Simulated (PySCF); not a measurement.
**Tm(III) with different ligands**

Computed with PySCF 2.14.0, PBE0, def2-SVP on the ligands, density fitting, scalar-relativistic core potentials, no spin-orbit coupling, vacuum. The metal has lcecp-1-SVP with ECP58. Each complex is relaxed within the symmetry of a template of the same shape. Distances are means of the shortest metal–ligand contacts, charges and spins Mulliken's; removal energies are rigid, with the ligand's formal charge and no counterpoise, so too large; for an anion taken off a cation in vacuum most of it is the attraction of opposite charges, and multiply charged cations can part far more cheaply with an electron moved from ligand to metal. lcecp potentials hold a fixed number of 4f electrons in the core, out of states, spins and gaps. Ligands: NC cyanide bound by N.

| complex | point group | M–first ligand (Å) | charge on M (e) | removal of one first-named ligand (eV) | strongest infrared band, degenerate modes summed (cm⁻¹) | unstable modes (below −25 cm⁻¹) |
| --- | --- | --- | --- | --- | --- | --- |
| [Tm(NH2)2]+ | C2v | 2.040 | 1.19 | 17.41 | 625 | 0 |
| [Tm(NC)2]+ | C2v | 2.068 | 1.57 | 14.19 | 2060 | 0 |
| [TmCl2]+ | C2v | 2.341 | 1.28 | 15.13 | 404 | 0 |
| [TmBr2]+ | C2v | 2.490 | 1.24 | 14.04 | 276 | 0 |
| [Tm(CN)2]+ | C2v | 2.215 | 1.56 | 14.00 | 2275 | 0 |
| [Tm(OH)2]+ | C2v | 1.925 | 1.38 | 18.04 | 3945 | 0 |

Task: What does the calculation give for [TmH2]+?

Result: point group: C2v, M–first ligand (Å): 1.881, charge on M (e): 1.16, removal of one first-named ligand (eV): 16.06, strongest infrared band, degenerate modes summed (cm⁻¹): 1676, unstable modes (below −25 cm⁻¹): 0.
```xyz
3

Tm    0.0000    0.0000   -0.1921
H     1.4874    0.0000    0.9587
H    -1.4874    0.0000    0.9587
```

Moved off a saddle point of the template and relaxed again: [Tm(NH2)2]+. One start shape was tried for each, so a minimum needn't be the lowest isomer.

Run times: 28 timed runs behind this (inputs of 3 to 7 atoms) took 0.2 s to 1.7 min of wall time each (median 9.4 s), on 2 threads of various Arm Neoverse processors. The hosts were shared with other jobs, which can slow a run.
